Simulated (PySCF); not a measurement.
Species: CF3C(O)SEt, C4H5F3OS.
Geometry (GFN2-xTB, Å), atoms numbered from 1 in this order:
```
atom  x, y, z in Å
C1    -2.1702   -0.4372   -0.2245
C2    -1.3795    0.8539   -0.2823
S3     0.2905    0.5884   -0.9824
C4     1.1014    0.0192    0.4430
O5     0.6041   -0.1011    1.5282
C6     2.5834   -0.3068    0.1576
F7     3.1785   -0.8579    1.2122
F8     3.2721    0.7975   -0.1624
F9     2.7114   -1.1590   -0.8679
H10   -1.6899   -1.1485    0.4430
H11   -2.2562   -0.8822   -1.2129
H12   -3.1688   -0.2307    0.1537
H13   -1.8468    1.5867   -0.9378
H14   -1.2307    1.2773    0.7105
```

Computed, not measured: PySCF, TDDFT B3LYP/def2-SVPD, vertical, gas phase, core orbitals frozen in the response.

Transition dipole moments from the ground state, in atomic units and in the frame of the coordinates above (overall signs are arbitrary), for the states with f of 0.002 or more among the lowest 8:

| state | E (eV) | μx | μy | μz |
| --- | --- | --- | --- | --- |
| S2 | 5.361 | -0.505 | 0.234 | -0.654 |
| S5 | 7.041 | 0.444 | -0.169 | 0.337 |
| S6 | 7.335 | 0.253 | 0.371 | 0.019 |
| S8 | 7.629 | -0.149 | -0.089 | 0.029 |

(1) Work out the oscillator strengths.

(2) What angle do the transition dipoles of S5 and S6 make?

(3) How is the summed strength of these states shared among x, y and z?

(4) What peak molar absorption coefficient would the strongest computed level give as a lone Gaussian band 0.3 eV wide at half height?

Results:

(1) f = (2/3) ΔE |μ|² with ΔE in hartree (27.2114 eV).

| state | \|μ\|² (au) | \|μ\| (D) | f |
| --- | --- | --- | --- |
| S2 | 0.738 | 2.18 | 0.097 |
| S5 | 0.338 | 1.48 | 0.058 |
| S6 | 0.202 | 1.14 | 0.036 |
| S8 | 0.031 | 0.45 | 0.006 |

(2) |cos θ| = |μa·μb| / (|μa| |μb|) = 0.21, so θ ≈ 78° (taken between 0 and 90°, since the signs are arbitrary).

(3) (2/3) Σ ΔE μα² gives 0.083 for x, 0.038 for y and 0.076 for z, 0.197 in all.

(4) ε(max) = 2.175×10⁸ f / FWHM, with the width in cm⁻¹. S2: 2.175×10⁸ × 0.0970 / 2420 ≈ 8700 L mol⁻¹ cm⁻¹.

Hardware: an x86-64 server with one thread, on a shared host. Cost: 36 s.

One conformer stands for the species.
